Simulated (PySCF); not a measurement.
**Telling isomers of C₈H₇OP apart by NMR**

[PySCF: geometry from GFN2-xTB; GIAO PBE0/pcSseg-1 shieldings; no relativistic terms; averaged over atoms made equivalent by symmetry, fast rotation or ring inversion; no solvent model; one computed conformer]

Scale: ¹H and ¹³C against TMS (reference shieldings calculated alike). Splittings of carbon signals by F and P are missing where no couplings were computed. Where no couplings were computed, multiplicities follow the n + 1 count of equivalent neighbours, and m marks all less simple cases (inequivalent or close neighbours, rings, F or P nearby). Shifts are as computed. Against solution values, carbons near 30 ppm lie about +3 ppm off and those near 130 ppm about +5 ppm. Of 1211 compounds with measured shifts, 218 miss one by over three times the rms of a fit or turn the order of signals round; such compounds aren't used in these exercises.

(1) Tabulate the signals of `C#C[P@H](=O)c1ccccc1`, `Cc1oc2ccccc2p1`, `O=C=PCc1ccccc1`, `O=[P@@H]1C=Cc2ccccc21` and their relative energies.

(2) What is the quickest way to tell Cc1oc2ccccc2p1 from O=[P@@H]1C=Cc2ccccc21?

(3) What is the quickest way to tell C#C[P@H](=O)c1ccccc1 from Cc1oc2ccccc2p1?

(4) What is the quickest way to tell C#C[P@H](=O)c1ccccc1 from O=[P@@H]1C=Cc2ccccc21?

## Answers

(1) 
```json
{"SMILES": "C#C[P@H](=O)c1ccccc1", "carbon types": "2×C 6×CH", "δC": "138.1, 137.1, 136.1, 133.9, 96.9, 86.2", "δH": "8.13 (m, 1H), 8.06 (m, 2H), 7.84 (m, 1H), 7.82 (m, 2H), 2.34 (m, 1H)", "E rel. (kcal/mol)": "41.6"}
{"SMILES": "Cc1oc2ccccc2p1", "carbon types": "3×C 4×CH 1×CH3", "δC": "211.9, 163.4, 148.2, 134.5, 130.4, 127.7, 118.5, 22.0", "δH": "8.35 (m, 1H), 7.90 (m, 1H), 7.69 (m, 1H), 7.56 (m, 1H), 3.12 (m, 3H)", "E rel. (kcal/mol)": "0.0"}
{"SMILES": "O=C=PCc1ccccc1", "carbon types": "2×C 5×CH 1×CH2", "δC": "221.7, 146.9, 134.7, 132.6, 131.9, 23.8", "δH": "7.62 (m, 2H), 7.49 (m, 1H), 7.46 (m, 2H), 3.31 (m, 2H)", "E rel. (kcal/mol)": "15.6"}
{"SMILES": "O=[P@@H]1C=Cc2ccccc21", "carbon types": "2×C 6×CH", "δC": "151.6, 147.1, 139.8, 137.8, 136.5, 135.5, 134.7, 130.2", "δH": "8.12 (m, 1H), 7.99 (m, 1H), 7.72 (m, 1H), 7.66 (m, 1H), 7.52 (m, 1H), 7.38 (m, 1H), 6.59 (m, 1H)", "E rel. (kcal/mol)": "1.6"}
```

Energies are electronic energies at PBE0/pcSseg-1 on these geometries, without zero-point or thermal terms, each for the one conformer computed, which needn't be the lowest.

(2) Both give the same number of carbon signals, but DEPT or the intensities differ. The first has a substituted aromatic carbon next to the ring oxygen (C) at 211.9 ppm, the second an alkene CH at 151.6 ppm.

(3) Count the carbon signals: 6 against 8. The first has an alkyne carbon (C) at 86.2 ppm, the second a substituted aromatic carbon next to the ring oxygen (C) at 211.9 ppm. Their most deshielded carbons lie at 138.1 and 211.9 ppm.

(4) Count the carbon signals: 6 against 8. The first has an alkyne carbon (C) at 86.2 ppm, the second an alkene CH at 151.6 ppm. Their most deshielded carbons lie at 138.1 and 151.6 ppm.

Run times: 4 timed runs behind this (PBE0/pcSseg-1 NMR shielding; inputs of 17 atoms) took 36 to 98 s of wall time each, on one thread of various Arm Neoverse and Intel Xeon processors. The hosts were shared with other jobs, which can slow a run.
